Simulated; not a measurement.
A made-up structure of CH4B2S, singlet:

B1  (-0.488, 1.252, -0.449)
B2  (0.893, -1.020, 0.429)
C3  (-0.319, -0.383, -0.236)
S4  (0.157, -1.118, 2.167)
H5  (-0.294, 1.726, -1.535)
H6  (-0.811, 2.003, 0.426)
H7  (-1.038, -1.042, -0.650)
H8  (1.950, -1.362, 0.134)
(Å)

It is relaxed with PBE-D4/def2-SVP and then PBE0-D4/def2-TZVP. Atoms count as bonded within 1.22 times the sum of their covalent radii (H–H: 0.88 Å). The end point is not checked to be a true minimum.

Does its bonding change? (Judge from chemistry; the calculation decides.)

Computed: Yes. Formed: C3–S4; broken: none.

Where it ends: The first stage lowers the energy by 1.45 eV in 11 steps. It ends as CH₄B₂S ([BH2][CH]1[BH][S]1):
B1  (-0.466, 1.128, -0.354)
B2  (0.952, -0.918, 0.487)
C3  (-0.397, -0.364, -0.080)
S4  (-0.271, -0.990, 1.692)
H5  (-0.747, 1.502, -1.456)
H6  (-0.181, 1.920, 0.494)
H7  (-0.919, -1.061, -0.735)
H8  (2.080, -1.160, 0.239)
(Å)

Labels in which every atom is bracketed show which atoms are joined, not bond orders.

For scale, one of the runs: PBE0-D4/def2-TZVP relaxation, 154 basis functions, launched by `dft run in.yaml --threads 2 --pin off --events-out ev --progress --plain --max-ram 4352MiB`. Hardware: 2 CPU threads of an Arm Neoverse V1, shared host. Wall time about 21 s.
